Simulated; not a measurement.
The numbers below are computed, except where a source is named.
All-electron atom: Lv in [Rn] 5f14 6d10 7s2 7p4 (a chosen configuration; the ground configuration is not known). Level of theory: Dirac Kohn-Sham, BLYP, spin-unpolarised, spherical densities, finite nucleus; open shells fill j = l - 1/2 first; Fermi nuclear charge, rms radius 6.12 fm (a radial shooting solver on a logarithmic mesh with Libxc functionals).

Spin-orbit splittings of the eigenvalues, e(l+1/2) - e(l-1/2), with zeta = 2 splitting/(2l+1) and mean radii in bohr:

shell  occ.  splitting (eV)  zeta (eV)  <r> j=l-1/2  <r> j=l+1/2
2p        6           13320       8881      0.02864      0.04280
3p        6            3241       2161      0.09192       0.1172
3d       10           526.6      210.6      0.09963       0.1063
4p        6           934.5      623.0       0.2096       0.2552
4d       10           144.5      57.80       0.2462       0.2580
4f       14           43.01      12.29       0.2368       0.2423
5p        6           274.8      183.2       0.4270       0.5146
5d       10           37.81      15.12       0.5396       0.5647
5f       14           8.530      2.437       0.6347       0.6496
6p        6           62.72      41.82       0.8905        1.109
6d       10           5.545      2.218        1.364        1.460
7p        4           6.069      4.046        2.377        3.481

Time and hardware: the run behind this took 0.26 s on one thread (processor not recorded).
